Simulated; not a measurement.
A nudged elastic band was laid between two geometries of CH8OSiSn (12 atoms, charge 0, multiplicity 1).

Computed with RKS PBE-D4/def2-SVP.

```yaml
movable_images: 7
climbing_image: yes
spring: 5.0 eV/Å²
optimiser: quadratic models (default)
start_path: through a guess of the saddle point
force_threshold: 0.05 eV/Å
iteration_limit: 60
end_points: relaxed
```

Image 0:

```xyz
12
Properties=species:S:1:pos:R:3
C -1.113 1.596 -0.014
Si -0.932 -0.068 0.854
O 0.652 -0.612 0.850
Sn 1.817 -1.324 -0.626
H -0.805 1.534 -1.078
H -0.491 2.370 0.480
H -2.170 1.934 0.013
H -1.846 -1.068 0.175
H -1.356 0.065 2.293
H 1.968 -0.084 -1.824
H 1.045 -2.738 -1.256
H 3.307 -1.662 0.168
```

Image 8:

```xyz
12
Properties=species:S:1:pos:R:3
C -1.166 1.466 -0.247
Si -0.470 -0.042 0.628
O 0.323 0.537 2.007
Sn 1.215 -1.317 -0.883
H -0.355 2.151 -0.563
H -1.848 2.019 0.429
H -1.738 1.162 -1.147
H 0.763 -0.145 2.543
H -1.593 -0.987 0.998
H 2.274 -0.226 -1.715
H 0.450 -2.309 -2.081
H 2.221 -2.365 0.065
```

Q: Which bonds break or form, and what moves?

A: Bonds broken: Si2–H8, O3–Sn4. Bonds formed: O3–H8.

Q: What energy profile does the band end with?

A: It converged. The highest image is number 3 of 0 to 8, 65.2 kcal/mol above the first end and 66.5 kcal/mol above the last; the last end lies 1.3 kcal/mol below the first. Neighbouring images differ by up to 2.8 eV, so the band resolves the path poorly. A vibrational analysis at the climbing image gives one clearly imaginary mode, 1306i cm⁻¹, and a faint second one (21i cm⁻¹) that may be numerical noise or a soft torsion: probably a first-order saddle point. The orbitals stay closed-shell, which can raise the energy where a bond breaks towards radicals; this wasn't checked here.

```tsv
image	path coordinate (Å)	energy (kcal/mol)	Si2–H8 (Å)	O3–Sn4 (Å)	O3–H8 (Å)
0	0.00	0.0	1.51	2.01	2.63
1	1.45	0.0	1.51	2.01	2.63
2	2.90	0.8	1.51	2.00	2.55
3	4.34	65.2	1.68	2.09	1.22
4	6.25	53.3	2.42	2.10	0.98
5	8.15	50.7	2.13	2.68	0.98
6	10.04	4.3	2.21	3.27	0.98
7	11.94	0.1	2.28	3.56	0.97
8	13.84	-1.3	2.28	3.55	0.97
```

Q: What is the geometry of the highest image?

A: 
```xyz
12
Properties=species:S:1:pos:R:3
C -1.417 1.395 -0.232
Si -1.228 0.074 1.126
O 0.100 -1.086 0.567
Sn 1.857 -1.174 -0.552
H -1.775 0.963 -1.187
H -0.442 1.900 -0.409
H -2.140 2.177 0.085
H -1.007 -1.560 0.789
H -0.675 0.858 2.315
H 2.417 0.451 -0.752
H 1.419 -1.902 -2.055
H 2.968 -2.151 0.338
```

The run took 8.6 min on 2 threads of Arm Neoverse V1, on a shared host, peak memory 0.16 GiB.
